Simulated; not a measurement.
`BB(C)Cl` + `FC1C=C1` → `BC1=CC1F` + `CBCl` at 600 K and 1 bar (formal exchange of groups at a B–B bond).

Isolated molecules relaxed with PBE0-D4/def2-TZVP; ΔE leaves out vibrations. CCSD(T)/CBS is the MP2 limit (def2-TZVPP, def2-QZVPP) plus CCSD(T) − MP2 in def2-TZVPP, frozen cores.

```tsv
species	CCSD(T)/CBS energy (Eh)	H − E (kJ/mol)	S (J/(mol·K))
`BB(C)Cl`	-550.43734	213.9	402.6
`FC1C=C1`	-215.65206	165.6	322.1
`BC1=CC1F`	-241.03882	207.8	384.1
`CBCl`	-525.07110	169.4	342.6
```

H − E and S are ideal-gas, rigid-rotor, harmonic terms from PBE0-D4/def2-TZVP, for one conformer and one mirror image of each species. 1 Eh = 2625.50 kJ/mol, R = 8.31446 J/(mol·K).

Q: By hand: ΔE, ΔH, ΔS and ΔG.

A: ΔE = (-241.03882) + (-525.07110) − (-550.43734) − (-215.65206) = -0.02052 Eh = -53.9 kJ/mol. Δ(H − E) = 207.8 + 169.4 − 213.9 − 165.6 = -2.3, so ΔH = -56.2 kJ/mol. ΔS = 384.1 + 342.6 − 402.6 − 322.1 = 2.0 J/(mol·K). ΔG = -56.2 − 600 × (2.0)/1000 = -57.4 kJ/mol.

Q: By hand: the equilibrium constant, and the temperature at which ΔG would vanish if ΔH and ΔS stayed fixed.

A: log₁₀ K = −ΔG/(RT ln 10) = 5.0. ΔH and −TΔS have one sign here, so there is no such temperature.

The number of gas molecules stays the same, so ΔS is small and ΔH decides. A doubt of 5 kJ/mol in ΔE shifts log₁₀ K by 0.4 here. Other conformers and mirror images would add mixing entropy, several J/(mol·K) or more a flexible species. Modes under 60 cm⁻¹, often nearly free rotors, make the harmonic entropy too high. These are equilibria of isolated gas molecules and say nothing of rates. Largest T1 diagnostic: 0.013 (customary marks: 0.02 for closed shells, 0.045 for open ones).

ΔS is within the doubt of such terms, so its sign, and with it that verdict, could turn.

Wall-clock times of runs on species here (7 to 9 atoms): PBE0-D4/def2-TZVPP single point (4 runs), 1.8 to 3.3 s each; MP2/def2-QZVPP single point (4 runs), 9 to 23 s each; PBE0-D4/def2-TZVP relaxation (4 runs), 9 to 60 s each; CCSD(T)/def2-TZVPP single point (4 runs), 13 s to 1.8 min each; PBE0-D4/def2-TZVP vibrational analysis (4 runs), 52 s to 2.3 min each. They ran on 2 threads of Arm Neoverse V1 (where recorded). Some hosts were shared, and the program was a development build.
